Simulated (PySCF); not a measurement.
# Telling isomers of C₂H₈BN apart by NMR

Theoretical values (PySCF 2.14): couplings computed with B3LYP/pcJ-1 (spin–dipole term left out of most H,H and C,H couplings), geometry: PBE0-D3(BJ)/def2-SVP, PBE0/pcSseg-1 with gauge-including orbitals. Single conformer, non-relativistic, no solvent, rapidly exchanging positions averaged.

Scale: ¹H (σ = 31.27 ppm), ¹³C (σ = 184.41 ppm) against TMS (reference shieldings calculated alike). Multiplet labels drop J under 1 Hz and among equivalent protons, and merge close values. Unscaled 3J(H,H) run several per cent high. Couplings to H on boron are left out. Carbons bonded to boron are broad in practice. Shifts are as computed. Against solution values, carbons near 30 ppm lie about +2 ppm off and those near 130 ppm about +5 ppm. Of 1211 compounds with measured shifts, 218 miss one by over three times the rms of a fit or turn the order of signals round; such compounds aren't used in these exercises. OH and NH positions are gas-phase values without hydrogen bonding to other molecules.

(1) Tabulate the signals of `BNCC`, `C=C[BH2-][NH3+]`, `BN(C)C` and their relative energies.

(2) What is the quickest way to tell BNCC from C=C[BH2-][NH3+]?

(3) What is the quickest way to tell C=C[BH2-][NH3+] from BN(C)C?

(4) What is the quickest way to tell BNCC from BN(C)C?

Answers

(1) 
| SMILES | carbon types | δC | δH | E rel. (kcal/mol) |
| --- | --- | --- | --- | --- |
| BNCC | 1×CH2 1×CH3 | 48.2, 20.9 | 4.67 (br, 2H), 4.53 (br s, 1H), 3.17 (q, 2H), 1.14 (t, 3H) | 0.0 |
| C=C[BH2-][NH3+] | 1×CH 1×CH2 | 157.0, 135.5 | 6.50 (dd, 1H), 5.83 (dd, 1H), 5.73 (dd, 1H), 2.58 (br, 2H), 2.44 (br s, 3H) | 27.9 |
| BN(C)C | 2×CH3 | 46.2 | 4.64 (br, 2H), 2.95 (s, 6H) | 6.6 |

Energies are electronic energies at PBE0/pcSseg-1 on these geometries, without zero-point or thermal terms, each for the one conformer computed, which needn't be the lowest.

(2) Both give the same number of carbon signals, but DEPT or the intensities differ. The first has an sp3 CH2 bonded to N at 48.2 ppm, the second an alkene CH at 157.0 ppm. In the proton spectra the most deshielded non-exchanging signals are 4.67 (br, 2H) and 6.50 (dd, J = 19.8, 13.4 Hz, 1H).

(3) Count the carbon signals: 2 against 1. The first has an alkene CH at 157.0 ppm, the second a methyl carbon bonded to N (CH3) at 46.2 ppm. In the proton spectra the most deshielded non-exchanging signals are 6.50 (dd, J = 19.8, 13.4 Hz, 1H) and 4.64 (br, 2H).

(4) Count the carbon signals: 2 against 1. The first has an sp3 CH2 bonded to N at 48.2 ppm, the second a methyl carbon bonded to N (CH3) at 46.2 ppm.

Wall time of the runs with 12 atoms in the input: PBE0/pcSseg-1 NMR shielding (3 runs), 10 to 15 s each; B3LYP/pcJ-1 indirect spin-spin coupling (3 runs), 20 to 26 s each. They ran on one thread of Arm Neoverse N1 or Intel Xeon at 2.7 GHz (where recorded). The times give a sense of scale, and aren't a controlled comparison. Some hosts were shared with other jobs, which can slow a run.
